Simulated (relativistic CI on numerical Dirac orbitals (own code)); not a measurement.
**Line list: Electric-dipole lines, Ts³⁹⁺**

Calculated at this level of theory: Dirac-Coulomb-Breit CI, orbitals from a KLI potential per configuration, model QED, unscaled Slater integrals (own radial code, finite nucleus).

CI space (outside the closed core [Kr] 4d10 4f14): 5s2 5p6 5d10, 5s2 5p6 5d9 5f, 5s2 5p6 5d9 6s, 5s2 5p6 5d9 5g, 5s2 5p5 5d10 5f, 5s2 5p6 5d9 6p, 5s2 5p5 5d10 5g, 5s 5p6 5d10 5f. Double excitations out of closed p, d and f shells are left out; levels of such configurations are missing from the list, as are those of other unlisted configurations, and high levels can miss mixing partners.

```csv
λ vac (nm),Lower,Upper,A (s⁻¹),E lower (eV),E upper (eV)
2.3625,5s2 5p6 5d9 5f 3H°_5 [20],5s2 5p5 5d10 5f 3G_4 [77],9.92e+12,287.210,812.011
2.3626,5s2 5p6 5d9 5f 3H°_4 [14],5s2 5p5 5d10 5f 3G_3 [74],1.03e+13,272.824,797.594
3.2059,5s2 5p6 5d10 1S_0 [1],5s2 5p6 5d9 6p 3D°_1 [29],4.42e+12,0.000,386.740
3.9747,5s2 5p6 5d10 1S_0 [1],5s2 5p6 5d9 5f 1P°_1 [23],1.34e+13,0.000,311.934
4.7350,5s2 5p6 5d9 5f 3D°_2 [5],5s2 5p6 5d9 5g 3G_3 [48],1.16e+12,225.904,487.753
4.7800,5s2 5p6 5d9 5f 3F°_3 [6],5s2 5p6 5d9 5g 3G_3 [48],1.42e+12,228.371,487.753
4.7981,5s2 5p6 5d9 5f 3F°_3 [6],5s2 5p6 5d9 5g 1G_4 [45],1.03e+12,228.371,486.774
4.8035,5s2 5p6 5d9 5f 1D°_2 [9],5s2 5p5 5d10 5f 1F_3 [52],1.62e+12,237.220,495.332
4.8505,5s2 5p6 5d9 5f 3H°_6 [8],5s2 5p5 5d10 5f 3G_5 [50],1.03e+12,236.059,491.672
4.8621,5s2 5p6 5d9 5f 3G°_4 [7],5s2 5p6 5d9 5g 1H_5 [43],1.34e+12,228.845,483.849
4.8674,5s2 5p6 5d9 5f 3H°_4 [14],5s2 5p6 5d9 5g 3I_5 [58],1.77e+12,272.824,527.549
4.8736,5s2 5p6 5d9 5f 3F°_4 [10],5s2 5p5 5d10 5f 3F_4 [51],1.28e+12,240.640,495.038
4.8763,5s2 5p6 5d9 5f 3H°_5 [4],5s2 5p6 5d9 5g 3I_6 [40],1.73e+12,225.231,479.487
4.9390,5s2 5p6 5d9 5f 3F°_4 [10],5s2 5p5 5d10 5f 3G_5 [50],1.02e+12,240.640,491.672
5.0488,5s2 5p6 5d9 5f 3H°_5 [4],5s2 5p5 5d10 5f 3G_4 [36],1.21e+12,225.231,470.800
5.0703,5s2 5p6 5d9 5f 3G°_4 [22],5s2 5p6 5d9 5g 3H_5 [64],1.58e+12,290.476,535.007
5.0777,5s2 5p6 5d9 5f 3H°_6 [8],5s2 5p6 5d9 5g 3I_7 [41],1.60e+12,236.059,480.233
5.0857,5s2 5p6 5d9 5f 3G°_5 [11],5s2 5p6 5d9 5g 3H_6 [44],1.47e+12,242.328,486.115
5.0893,5s2 5p6 5d9 5f 3H°_5 [20],5s2 5p6 5d9 5g 3I_6 [61],1.63e+12,287.210,530.829
6.3826,5s2 5p6 5d9 6s 3D_3 [15],5s2 5p6 5d9 6p 3F°_4 [32],1.14e+12,274.030,468.285
```

Terms are leading LS components. Brackets give the number of a level in order of energy, since labels repeat. The list gives strong lines, with weight on those to low levels, without lines whose two gauges differ by over a factor of 2.5. Levels whose partners in the same complex of configurations lie outside the list can be far off, and so can their lines. Rates are taken at the computed energies, electric ones in the length gauge.

At this charge energies of transitions that change n are usually good to better than 1 %, and those within a shell (Δn = 0) to a few per cent.

LS names give the leading component of a level, which can be under half, so a name can repeat, a term be missing and a line seem to break the LS rules.

Time and hardware: the run behind this took 1.1 s of wall time on one thread of Arm Neoverse N1. The host was shared with other jobs, which can slow a run.
